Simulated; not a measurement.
`FC[SiH](F)[AlH2]` + HCl → `[AlH2][Cl]` + `FC[SiH2]F` at 500 K and 1 bar (cleavage of the Al–Si bond).

Program: an electronic-structure code. Geometries: PBE0-D4/def2-TZVP. ΔE: electronic, gas phase. CCSD(T)/CBS is the MP2 limit (def2-TZVPP, def2-QZVPP) plus CCSD(T) − MP2 in def2-TZVPP, frozen cores. This one scheme is used for every species. Each species was taken in one conformer, which may not be the lowest.

```
           species  CCSD(T)/CBS energy (Eh)  H − E (kJ/mol)  S (J/(mol·K))
`FC[SiH](F)[AlH2]`               -771.76241           195.5          447.3
               HCl               -460.38127            32.5          201.9
      `[AlH2][Cl]`               -703.04476            61.0          282.3
       `FC[SiH2]F`               -529.16787           166.0          357.9
```

H − E and S are ideal-gas, rigid-rotor, harmonic terms from PBE0-D4/def2-TZVP, for one conformer and one mirror image of each species. 1 Eh = 2625.50 kJ/mol, R = 8.31446 J/(mol·K).

Q: By hand: ΔE, ΔH, ΔS and ΔG.

A: ΔE = (-703.04476) + (-529.16787) − (-771.76241) − (-460.38127) = -0.06895 Eh = -181.0 kJ/mol. Δ(H − E) = 61.0 + 166.0 − 195.5 − 32.5 = -1.0, so ΔH = -182.0 kJ/mol. ΔS = 282.3 + 357.9 − 447.3 − 201.9 = -9.0 J/(mol·K). ΔG = -182.0 − 500 × (-9.0)/1000 = -177.5 kJ/mol.

Q: By hand: the equilibrium constant, and the temperature at which ΔG would vanish if ΔH and ΔS stayed fixed.

A: log₁₀ K = −ΔG/(RT ln 10) = 18.5. ΔG = 0 at ΔH/ΔS = 20222 K, far beyond where these terms or the molecules hold.

The number of gas molecules stays the same, so ΔS is small and ΔH decides. A doubt of 5 kJ/mol in ΔE shifts log₁₀ K by 0.5 here. Other conformers and mirror images would add mixing entropy, several J/(mol·K) or more a flexible species. These are equilibria of isolated gas molecules and say nothing of rates. Largest T1 diagnostic: 0.012 (customary marks: 0.02 for closed shells, 0.045 for open ones).

Wall-clock times of runs on species here (2 to 10 atoms): PBE0-D4/def2-TZVPP single point (4 runs), 0.2 to 3.2 s each; CCSD(T)/def2-QZVPP single point (2 runs), 0.95 to 4.3 s each; PBE0-D4/def2-TZVP relaxation (4 runs), 0.65 to 37 s each; MP2/def2-QZVPP single point (2 runs), 18 s each; PBE0-D4/def2-TZVP vibrational analysis (4 runs), 1.5 s to 1.7 min each; CCSD(T)/def2-TZVPP single point (4 runs), 0.25 s to 2.1 min each. They ran on 2 to 4 threads of Arm Neoverse V1 or Arm Neoverse V2 (where recorded). Some hosts were shared with other jobs. The program was a development build.
